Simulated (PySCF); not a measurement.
Finite-field polarisability of N²⁺ (nitrogen, charge +2)

[He] 2s2 2p1, 2P determinant. Calculation: PySCF 2.14, in aug-cc-pVTZ-DK (5s4p3d2f, 46 functions); the spin-free X2C one-electron Hamiltonian (Gaussian nucleus). Frozen: 1s2. Energy changes in a uniform field (μhartree):

| axis | F (au) | HF | MP2 | CCSD | CCSD(T) |
| --- | --- | --- | --- | --- | --- |
| x | 0.0084 | -99.048 | -91.152 | -88.233 | -88.173 |
| x | 0.0168 | -396.167 | -364.673 | -352.957 | -352.716 |
| y | 0.009 | -100.388 | -95.141 | -91.433 | -91.386 |
| y | 0.018 | -401.520 | -380.554 | -365.728 | -365.542 |

By symmetry the remaining axis equals x.

**Question.** Derive α along x at CCSD(T) from the two fields.

**Answer.** With ΔE = −αF²/2 − γF⁴/24, α = −(16 ΔE(F) − ΔE(2F))/(6F²) = 2.499 bohr³.

**Question.** And the mean polarisability at each level?

**Answer.** The components xx, yy, zz at CCSD(T) are 2.499, 2.256, 2.499, the third axis being equal by symmetry to one of the two computed. Means: HF 2.698, MP2 2.505, CCSD 2.420, CCSD(T) 2.418 bohr³.
